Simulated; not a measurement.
Ideal-gas functions of `[GeH3][SiH]1BO1` at 800 K and 1 bar, from a frequency run at PBE0-D4/def2-TZVP.

Molar mass 132.55 g/mol, point group C1 (symmetry number 1), electronic degeneracy 1, moments of inertia 42.495, 318.605, 329.421 u Å². Harmonic wavenumbers (cm⁻¹, unscaled): 77, 131, 174, 335, 457, 467, 554, 618, 728, 742, 766, 816, 877, 881, 973, 1340, 2143, 2151, 2161, 2211, 2688.

Use S(trans) = R[1.5 ln M + 2.5 ln T − 1.1517]; rotational temperatures θ = 24.2544 K / I; S(rot) = R[ln(√π/σ · √(T³/θAθBθC)) + 1.5]; for each mode x = 1.438777 ν̃/T, S = R[x/(eˣ − 1) − ln(1 − e⁻ˣ)] and H = RT x/(eˣ − 1); 1 cm⁻¹ = 0.0119627 kJ/mol; R = 8.31446 J/(mol·K).

Q: By hand: the entropy, in J/(mol·K).

A: Translation 190.3. Rotation: θ = 0.5708, 0.0761, 0.0736 K, giving 124.5. Vibration, mode by mode: 24.76, 20.35, 18.01, 12.65, 10.18, 10.01, 8.68, 7.85, 6.64, 6.51, 6.28, 5.83, 5.34, 5.31, 4.65, 2.76, 0.87, 0.86, 0.85, 0.79, 0.39, in all 159.6. Electronic 0.0. Sum 474.4 J/(mol·K).

Q: By hand: H − E and G − E in kJ/mol, counted from the electronic energy.

A: Zero-point energy ½ × 21290 × 0.0119627 = 127.3; thermal vibration 62.9; translation, rotation and pV give 4 RT = 26.6. H − E = 216.8 kJ/mol, and G − E = 216.8 − 800 × 474.4/1000 = -162.7 kJ/mol.

Vibration gives 34 % of the entropy, 45.1 J/(mol·K) of it from the modes under 150 cm⁻¹: soft modes count most, and the harmonic formula is weakest for them. The sum counts one conformer and one mirror image; others add a mixing term.

Wall-clock times of runs on this molecule (9 atoms): PBE0-D4/def2-TZVP relaxation, 17 s; PBE0-D4/def2-TZVP vibrational analysis, 37 s. They ran on 4 threads of AMD EPYC 9R45. The hosts were shared, and the program was a development build.
